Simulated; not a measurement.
C₁₀H₁₂CuF₆O₆ (relaxed from a model of cis-Cu(H2O)2(tfac)2, whose bonding it doesn't keep) was relaxed with PBE-D4 (def2-SVP) in these states: charge +1 triplet, neutral doublet. The geometries follow in no particular order.

A:

Cartesian coordinates in Å:
```
Cu 0.4776 0.9608 0.2236
O 3.6698 -0.4980 0.0829
H 4.4721 -0.5089 -0.4739
H 2.9932 -1.0118 -0.4042
O 2.3236 1.6078 0.7440
H 2.9720 0.8632 0.4721
H 2.3832 1.6527 1.7207
O 0.8728 -1.0174 0.1210
C 0.4414 -1.8774 0.9705
C 0.6914 -3.3198 0.5964
C -0.1945 -1.5711 2.1958
C -0.3057 -0.2662 2.6990
C -0.9233 -0.0596 4.1174
F -0.0131 0.5300 4.9065
F -1.2902 -1.2260 4.6702
F -1.9980 0.7317 4.0122
O 0.0604 0.8229 2.1594
H 1.7845 -3.5123 0.6302
H 0.3531 -3.5010 -0.4429
H 0.1836 -4.0146 1.2880
H -0.5562 -2.3969 2.8186
O 0.7702 1.7286 -1.5540
C -0.0374 1.7705 -2.5389
C 0.4793 2.4002 -3.8035
C -1.3709 1.2555 -2.4947
C -1.9488 0.7473 -1.3181
C -3.3893 0.1648 -1.3638
F -3.3199 -1.1527 -1.0978
F -3.9506 0.3356 -2.5710
F -4.1483 0.7601 -0.4377
O -1.4204 0.6754 -0.1653
H 1.2484 1.7334 -4.2492
H 0.9871 3.3541 -3.5591
H -0.3199 2.5725 -4.5459
H -1.9773 1.2666 -3.4088
```

B:

| atom | x (Å) | y (Å) | z (Å) |
| --- | --- | --- | --- |
| Cu1 | 0.196 | -0.635 | 0.980 |
| O2 | 1.816 | -2.799 | -0.811 |
| H3 | 2.365 | -2.062 | -0.456 |
| H4 | 1.103 | -2.282 | -1.269 |
| O5 | 0.549 | -2.605 | 1.443 |
| H6 | 1.037 | -2.893 | 0.586 |
| H7 | -0.339 | -3.010 | 1.395 |
| O8 | -0.276 | -1.105 | -1.126 |
| C9 | -1.426 | -0.878 | -1.612 |
| C10 | -1.565 | -0.929 | -3.119 |
| C11 | -2.586 | -0.607 | -0.824 |
| C12 | -2.637 | -0.695 | 0.572 |
| C13 | -4.006 | -0.511 | 1.268 |
| F14 | -4.334 | -1.636 | 1.940 |
| F15 | -5.007 | -0.244 | 0.399 |
| F16 | -3.944 | 0.501 | 2.153 |
| O17 | -1.706 | -0.944 | 1.410 |
| H18 | -1.325 | -1.954 | -3.471 |
| H19 | -0.815 | -0.253 | -3.577 |
| H20 | -2.575 | -0.656 | -3.474 |
| H21 | -3.526 | -0.386 | -1.344 |
| O22 | 2.128 | -0.421 | 0.608 |
| C23 | 2.746 | 0.696 | 0.485 |
| C24 | 4.209 | 0.592 | 0.126 |
| C25 | 2.156 | 1.971 | 0.653 |
| C26 | 0.796 | 2.168 | 0.947 |
| C27 | 0.267 | 3.617 | 1.068 |
| F28 | -0.653 | 3.847 | 0.108 |
| F29 | 1.248 | 4.539 | 0.933 |
| F30 | -0.316 | 3.801 | 2.266 |
| O31 | -0.111 | 1.300 | 1.127 |
| H32 | 4.308 | 0.104 | -0.867 |
| H33 | 4.723 | -0.063 | 0.858 |
| H34 | 4.710 | 1.576 | 0.094 |
| H35 | 2.790 | 2.857 | 0.535 |

**Question.** Judge from the bond lengths which geometry belongs to which state (an estimate).

**Answer.** A is the charge +1 triplet (Cu1–O8 2.020 Å, Cu1–O5 2.024 Å, Cu1–O22 1.958 Å); B is the neutral doublet (Cu1–O8 2.208 Å, Cu1–O5 2.054 Å, Cu1–O22 1.979 Å).

The name describes the doublet; other states may take another shape.

Time and hardware: of two timed runs behind this (PBE-D4/def2-SVP relaxation; inputs of 35 atoms), the shorter needed 2.4 min of wall time and the longer 5.9 min, on one NVIDIA H100 GPU, with 2 threads of AMD EPYC 7R13. Launch command: `dft run in.yaml --threads 2 --pin off --events-out ev --progress --plain --max-ram 32768MiB --backend cuda --devices 0, --max-vram 18GiB`. The hosts and some GPUs were shared, so the times are rough. The program was a development build.
